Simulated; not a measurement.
Two structures of C5H12Ga, doublet, reached by relaxing down either side of one saddle point (PBE0-D4/def2-TZVP). Energies are electronic, without zero-point energy. Computed with an electronic-structure code (basis: def2-TZVPP and def2-QZVPP); correlated methods freeze the cores; orbitals are unrestricted. Filled d shells of the heavier atoms are correlated. The def2 sets are not built for correlating such inner shells, so the correlated values are less sure here. Extrapolation: Hartree–Fock as exp(−7.88 √X), correlation as X^−2.97. First:

```
atom    x (Å)    y (Å)    z (Å)
  H1   2.1647  -0.6075   1.3735
  C2   1.9457   0.3282   0.8536
 Ga3   0.0352   0.4714   0.3397
  C4  -1.3578  -0.2998   1.5299
  C5  -0.5425   1.8549  -0.9666
  C6   0.3342  -1.0971  -1.7914
  C7  -0.0234  -1.9943  -0.9089
  H8   2.1976   1.1456   1.5371
  H9   2.6097   0.4101  -0.0095
 H10  -1.0327  -1.2194   2.0213
 H11  -2.2895  -0.5002   0.9954
 H12  -1.5880   0.4251   2.3176
 H13  -1.4768   1.5847  -1.4648
 H14   0.2148   2.0614  -1.7256
 H15  -0.7262   2.7887  -0.4249
 H16  -0.1012  -0.5654  -2.6239
 H17  -1.0377  -2.3977  -0.8790
 H18   0.6739  -2.3883  -0.1734
```

Second:

H1  (1.657, -1.923, -0.384)
C2  (1.878, 0.844, 0.893)
Ga3  (-0.020, 0.626, 0.465)
C4  (-1.166, -0.278, 1.803)
C5  (-0.772, 1.737, -0.991)
C6  (1.000, -1.438, -1.097)
C7  (-0.311, -1.668, -1.111)
H8  (2.359, 0.382, 1.754)
H9  (2.564, 1.447, 0.300)
H10  (-0.668, -1.150, 2.236)
H11  (-2.123, -0.596, 1.385)
H12  (-1.379, 0.414, 2.623)
H13  (-1.766, 1.403, -1.297)
H14  (-0.122, 1.744, -1.869)
H15  (-0.865, 2.773, -0.651)
H16  (1.470, -0.775, -1.816)
H17  (-0.961, -1.196, -1.838)
H18  (-0.775, -2.346, -0.404)
(Å)

Problem. Which bonds change from the first to the second?

Solution. C₃H₉Ga ([CH3][Ga]([CH3])[CH3]) + C₂H₃ ([CH][CH2]) → C₃H₈Ga ([CH2][Ga]([CH3])[CH3]) + C₂H₄ (C=C); bonds formed: H1–C6; bonds broken: H1–C2.

Problem. Give the saddle point's structure and its height above each. (Judge from chemistry; the value comes from the calculation.)

Solution. Computed: 14.39 kcal/mol above the first and 26.51 kcal/mol above the second (CCSD(T) at an estimated basis limit (MP2 extrapolated from triple and quadruple zeta, plus CCSD(T) − MP2 in triple zeta)).
H1  (1.446, -0.736, -0.486)
C2  (1.638, 0.191, 0.329)
Ga3  (-0.150, 0.958, 0.575)
C4  (-1.356, 0.178, 1.931)
C5  (-0.772, 2.422, -0.593)
C6  (1.192, -1.849, -1.382)
C7  (0.033, -2.432, -1.196)
H8  (2.079, -0.323, 1.184)
H9  (2.381, 0.812, -0.173)
H10  (-1.064, -0.838, 2.207)
H11  (-2.395, 0.169, 1.593)
H12  (-1.321, 0.787, 2.841)
H13  (-1.390, 2.002, -1.394)
H14  (0.054, 2.961, -1.061)
H15  (-1.395, 3.134, -0.047)
H16  (1.972, -2.054, -2.106)
H17  (-0.302, -3.267, -1.811)
H18  (-0.650, -2.114, -0.411)
(Å)

No T1 diagnostic of these runs exceeds 0.024. ⟨S²⟩ of the unrestricted Hartree–Fock references: 0.78 to 0.96 (a pure state has 0.75). The unrestricted reference is spin-contaminated, which hurts MP2 most.

Labels in which every atom is bracketed show which atoms are joined, not bond orders.

For scale, one of the runs: CCSD(T)/def2-TZVPP, 371 basis functions, launched by `dft run in.yaml --threads 4 --pin off --events-out ev --progress --plain --max-ram 63488MiB --backend cuda --devices 0, --max-vram 37GiB`. The run took 49 s on 4 CPU threads of an AMD EPYC 7R13 and a share of one NVIDIA H100 (shared host), with 2.6 GiB of host memory at its peak.
